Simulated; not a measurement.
A set of 12 reactions (group exchange), with CCSD(T)/CBS values in kJ/mol:

| reaction | ΔE |
| --- | --- |
| `[CH3][Sb]([CH3])[OH]` + `[F][GaH2]` → `[CH3][Sb]([OH])[GaH2]` + `CF` | 140.8 |
| `N[SiH2][S][AlH2]` + `C=CC` → `C/C=[CH]/[AlH2]` + `N[SiH2]S` | 120.6 |
| `BN(C)[SiH2]N` + CH₄ → `BN(C)[SiH2]C` + NH₃ | 58.8 |
| `C=CCC=C` + `C=S` → `C=CC=S` + `C=CC` | -41.9 |
| `N[SiH](O)[SiH2]F` + `C=S` → `N[SiH](O)C=S` + `F[SiH3]` | -26.8 |
| `C[O][Sn][Br]` + CH₄ → `[CH3][Sn][Br]` + CH₃OH | 110.6 |
| `C=[C]([AlH2])[SnH3]` + `Cl[SiH](Cl)Cl` → `Cl[Si](Cl)(Cl)[SnH3]` + `C=[CH][AlH2]` | -35.9 |
| `F[CH2][AlH2]` + `[OH][GaH2]` → `[OH][GaH][CH2][AlH2]` + H–F | -146.8 |
| `[F][Sb]([F])[Cl]` + SiH₄ → `[F][Sb]([SiH3])[Cl]` + H–F | 56.3 |
| `C=C[Se]CO` + `CC[SiH2]C` → `C=C[Se][SiH2]C` + `CCCO` | -73.4 |
| `NB(F)[SiH3]` + `N=[C](N)[GeH3]` → `N[B]([SiH3])[GeH3]` + `N=C(N)F` | 133.8 |
| `[OH][Ti]([OH])([OH])[F]` + `C#C` → `C#[C][Ti]([OH])([OH])[OH]` + H–F | 129.2 |

Gas-phase electronic energies from the program, PBE0-D4/def2-TZVP geometries. CCSD(T)/CBS adds triple-zeta CCSD(T) − MP2 to the extrapolated MP2 energy (def2 sets, frozen cores). This one scheme is used for every species. DFT in def2-TZVPP. B3LYP here is the variant with VWN-RPA as its local correlation; programs differ in this. def2 core potentials past Kr. For Br, Ga, Ge, Sb, Se, Sn, Ti outer-core shells are correlated without core-valence functions, which leaves a few kJ/mol of doubt a bond. Scalar relativity is left out up to krypton. Each species was taken in one conformer, which may not be the lowest.

Question: Give the mean, mean absolute and largest difference (level minus CCSD(T)/CBS, kJ/mol) for: PBE0-D4, B3LYP-D4, ωB97X-V, ωB97M-V, PBE, PBE0, B3LYP, MP2/def2-TZVPP, CCSD(T)/def2-TZVPP, HF/def2-QZVPP, MP2/def2-QZVPP, SCS-MP2/def2-QZVPP, MP2/CBS(def2), CCSD/CBS(def2). (An estimate is asked.)

Answer: Computed: 
| level | mean | mean absolute | largest |
| --- | --- | --- | --- |
| PBE0-D4 | -2.8 | 8.8 | -17.3 |
| B3LYP-D4 | 2.3 | 9.3 | 25.7 |
| ωB97X-V | 4.1 | 7.3 | 26.6 |
| ωB97M-V | 2.6 | 5.9 | 21.1 |
| PBE | 0.5 | 11.8 | 25.7 |
| PBE0 | -1.6 | 9.3 | 19.3 |
| B3LYP | 4.4 | 11.4 | 35.0 |
| MP2/def2-TZVPP | 0.5 | 4.4 | 11.9 |
| CCSD(T)/def2-TZVPP | 0.7 | 2.4 | 5.9 |
| HF/def2-QZVPP | 5.9 | 11.7 | 41.9 |
| MP2/def2-QZVPP | 0.6 | 5.0 | 12.6 |
| SCS-MP2/def2-QZVPP | 3.1 | 4.6 | 10.3 |
| MP2/CBS(def2) | -0.2 | 5.0 | -15.1 |
| CCSD/CBS(def2) | 0.5 | 1.9 | 4.8 |

The largest T1 diagnostic in the set is 0.024, for `C#[C][Ti]([OH])([OH])[OH]` (customary mark 0.02).

CCSD(T)/CBS is a level of theory with its own doubt, and the functionals carry their triple-zeta basis error, so these figures describe this set and don't rank the functionals.

Wall times of runs on species here (2 to 15 atoms): PBE0-D4/def2-TZVPP single point (43 runs), 0.15 to 12 s each on 2 to 8 threads, plus one NVIDIA H100 GPU for one of the runs; B97M-V/def2-TZVPP single point (35 runs), 0.45 to 23 s each on 2 to 8 threads; wB97M-V/def2-TZVPP single point (43 runs), 0.55 to 31 s each on 2 to 8 threads, plus one NVIDIA H100 GPU for one of the runs; CCSD(T)/def2-QZVPP single point (12 runs), 0.75 to 87 s each on 2 threads, plus one NVIDIA H100 GPU for 3 of the runs; MP2/def2-QZVPP single point (31 runs), 5.5 to 79 s each on 2 to 8 threads, plus one NVIDIA H100 GPU for one of the runs; PBE0-D4/def2-TZVP vibrational analysis (35 runs), 1.2 s to 8.1 min each on 2 to 8 threads. They ran on various AMD EPYC, Arm Neoverse and Intel Xeon processors (where recorded). Some hosts and some GPUs were shared, and the program was a development build.
